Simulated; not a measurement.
A set of 12 reactions (redistribution), with CCSD(T)/CBS values in kJ/mol:

```csv
reaction,ΔE
`CC[SiH](O)P` + `[SiH3][SiH3]` → `[SiH3]P` + `CC[SiH](O)[SiH3]`,9.7
`[F][Ge]([F])([SiH3])[Cl]` + `CBC(C)F` → `[CH3][Ge]([F])([SiH3])[Cl]` + `CC(F)BF`,-67.1
`N#[C][Ge]([F])([Cl])[Cl]` + `ClC1O[SiH2]1` → `N#[C][Ge]([Cl])([Cl])[Cl]` + `FC1O[SiH2]1`,2.2
`C[Si](O)([AlH2])S` + `[SiH3]O[SiH2]S` → `C[Si](O)([SiH3])S` + `[AlH2][O][SiH2]S`,-55.9
`C[SiH](O)Br` + `C[B-]1(Cl)OC(C(F)(F)F)=CC(C(F)(F)F)=[O+]1` → `C[SiH](C)Br` + `O[B-]1(Cl)OC(C(F)(F)F)=CC(C(F)(F)F)=[O+]1`,4.8
`S[SiH]1BO1` + `F[SiH]([AlH2])[GeH3]` → `[GeH3][SiH]1BO1` + `F[SiH]([AlH2])S`,-8.6
`[F][Sn]([F])([F])[O][SiH3]` + `N[SiH2]C=O` → `[NH2][Sn]([F])([F])[F]` + `O=C[SiH2]O[SiH3]`,-42.1
`C=N[SiH2]O[SiH3]` + `[SH][SnH3]` → `[SiH3]O[SiH2]S` + `C=[N][SnH3]`,51.3
`[F][Sn]([F])([F])[SH]` + `O[SiH2]O[SiH2]S` → `[F][Sn]([F])([SH])[SH]` + `O[SiH2]O[SiH2]F`,-104.2
`N=CBO` + `NBOCN` → `NCBO` + `N=COBN`,-46.2
`[BH2][SnH2][C]#C` + `C[SiH2]N` → `C#[C][SnH3]` + `BN[SiH2]C`,-150.3
`CCB(S)O[SiH3]` + `BC[SiH2]O` → `CCB(O)O[SiH3]` + `BC[SiH2]S`,-32.8
```

Calculated with an electronic-structure code (gas phase, PBE0-D4/def2-TZVP geometries, no zero-point term in ΔE). CCSD(T)/CBS is the MP2 limit (def2-TZVPP, def2-QZVPP) plus CCSD(T) − MP2 in def2-TZVPP, frozen cores. This one scheme is used for every species. Functionals use def2-TZVPP. B3LYP here is the variant with VWN-RPA as its local correlation; programs differ in this. def2 core potentials past Kr. For Br, Ge, Sn outer-core shells are correlated without core-valence functions, which leaves a few kJ/mol of doubt a bond. Scalar relativity is left out up to krypton. One conformer a species, not always the lowest. Close contacts that the SMILES don't draw, and that count in the energies: S···Al 2.50 Å in `C[Si](O)([AlH2])S`; S···Al 2.53 Å in `F[SiH]([AlH2])S`.

Question: Give the mean, mean absolute and largest difference (level minus CCSD(T)/CBS, kJ/mol) for: PBE-D4, PBE0-D4, ωB97X-V, ωB97M-V, B2PLYP, PBE, r2SCAN, PBE0, B3LYP, CCSD/def2-TZVPP, CCSD(T)/def2-TZVPP, MP2/def2-QZVPP, SCS-MP2/def2-QZVPP, CCSD/CBS(def2). (Best estimate.)

Answer: Computed: 
```csv
level,mean,mean absolute,largest
PBE-D4,-1.9,7.1,13.7
PBE0-D4,-2.2,5.2,-10.5
ωB97X-V,-0.5,3.2,7.4
ωB97M-V,-1.8,4.2,-8.8
B2PLYP,-1.3,2.6,-8.0
PBE,-1.8,6.6,10.6
r2SCAN,-1.7,5.1,-10.8
PBE0,-2.2,4.9,-9.1
B3LYP,-1.6,4.0,-7.6
CCSD/def2-TZVPP,-1.2,2.6,-4.3
CCSD(T)/def2-TZVPP,-1.5,1.6,-5.3
MP2/def2-QZVPP,-0.5,2.1,-4.6
SCS-MP2/def2-QZVPP,0.6,2.2,4.2
CCSD/CBS(def2),0.2,1.8,4.7
```

The largest T1 diagnostic in the set is 0.016, for `S[SiH]1BO1` (customary mark 0.02).

CCSD(T)/CBS is a level of theory with its own doubt, and the functionals carry their triple-zeta basis error, so these figures describe this set and don't rank the functionals.

Wall-clock times of runs on species here (6 to 20 atoms): PBE-D4/def2-TZVPP single point (47 runs), 0.8 to 23 s each on 2 to 11 threads, plus one NVIDIA H100 GPU for 6 of the runs; B97M-V/def2-TZVPP single point (38 runs), 1.8 to 16 s each on 2 to 11 threads, plus one NVIDIA H100 GPU for 3 of the runs; MP2/def2-QZVPP single point (43 runs), 3 to 49 s each on 2 to 11 threads, plus one NVIDIA H100 GPU for 6 of the runs; PBE0-D4/def2-TZVP vibrational analysis (36 runs), 20 s to 5.7 min each on 2 to 8 threads, plus one NVIDIA H100 GPU for one of the runs. They ran on various AMD EPYC, Arm Neoverse and Intel Xeon processors (where recorded). Some hosts and some GPUs were shared, and the program was a development build.
